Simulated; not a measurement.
Input:

```yaml
crystal:
  periodic: [false, false, false]
  atoms:
    - { symbol: B, position_ang: [0.0, 0.0, 0.0] }
    - { symbol: F, position_ang: [0.0, 0.0, 1.67] }
    - { symbol: "N", position_ang: [1.3423, 0.0, -0.775] }
    - { symbol: H, position_ang: [1.8089, -0.9179, -1.0268] }
    - { symbol: H, position_ang: [1.7937, 0.9179, -1.0532] }
    - { symbol: Cl, position_ang: [-1.6108, 0.0, -0.93] }
    - { symbol: S, position_ang: [-0.2739, 2.0601, 0.6906] }
    - { symbol: H, position_ang: [-1.575, 2.4834, 0.394] }
    - { symbol: H, position_ang: [-0.1407, 1.0582, 1.6601] }
basis:
  gaussian: { orbitals: def2-SVP }
hamiltonian:
  xc: pbe0
relax:
  f_tol: 0.15
  max_steps: 25
  restrain:
    - { distance: [0, 6], at: 3.09, k: 30.0 }
    - { distance: [8, 1], at: 2.12, k: 30.0 }
    - { distance: [0, 1], at: 1.32, k: 30.0 }
    - { distance: [8, 6], at: 1.4, k: 30.0 }
output:
  orbitals: {}
```

Launched with:

```bash
$ dft run input.yaml --threads 2 --pin off --max-ram 3072MiB --backend cpu --events-out ev --progress --plain --runs-dir out
```

Hardware: 2 threads of Arm Neoverse V2, on a shared host.

Q: Roughly how long does this run take, and how much memory?

A: 28 s, with a peak of 0.21 GiB, for 11 ionic steps.
